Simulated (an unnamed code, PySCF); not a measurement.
Series SiXY, Y = hydroxy, computed as singlets and as triplets. All species are isolated molecules in the gas phase. One relaxed conformer stands for each flexible species; it need not be the lowest. Strings in code marks are SMILES.

Quantity: adiabatic spin-state energy, in kcal/mol. HF references are unrestricted for open shells and restricted for singlets. The restricted reference of `O[Si][SiH3]`, `B[Si]O` and `O[SiH]` is unstable towards unrestricted orbitals.

Level 1: frozen-core CCSD(T)/cc-pVDZ // PBE0-D3(BJ)/def2-TZVP (unnamed code)
Level 2: PBE/cc-pVTZ // PBE0-D3(BJ)/def2-TZVP (unnamed code)
Level 3: B3LYP/6-311+G** // PBE0-D3(BJ)/def2-TZVP (PySCF)
Level 4: M06-2X/6-31G* // PBE0-D3(BJ)/def2-TZVP (PySCF)

```tsv
species	level 2	level 3	level 4
`N[Si]O`: multiplicity 3 minus multiplicity 1	55.2	59.4	57.5
`O[Si][SiH3]`: multiplicity 3 minus multiplicity 1	24.7	27.9	27.7
`O[Si]S`: multiplicity 3 minus multiplicity 1	46.2	49.3	48.3
`O[Si]O`: multiplicity 3 minus multiplicity 1	59.6	63.8	61.1
`[C-]#[N+][Si]O`: multiplicity 3 minus multiplicity 1	51.9	57.1	55.5
`O[SiH]`: multiplicity 3 minus multiplicity 1	35.5	39.1	38.7
`O=C[Si]O`: multiplicity 3 minus multiplicity 1	16.6	19.9	27.6
`B[Si]O`: multiplicity 3 minus multiplicity 1	4.44	9.90	11.3
```

Question: What does level 1 give for each?

Answer: 
- `N[Si]O`: multiplicity 3 minus multiplicity 1: 59.1
- `O[Si][SiH3]`: multiplicity 3 minus multiplicity 1: 28.3
- `O[Si]S`: multiplicity 3 minus multiplicity 1: 49.9
- `O[Si]O`: multiplicity 3 minus multiplicity 1: 62.8
- `[C-]#[N+][Si]O`: multiplicity 3 minus multiplicity 1: 58.2
- `O[SiH]`: multiplicity 3 minus multiplicity 1: 39.6
- `O=C[Si]O`: multiplicity 3 minus multiplicity 1: 28.4
- `B[Si]O`: multiplicity 3 minus multiplicity 1: 12.0
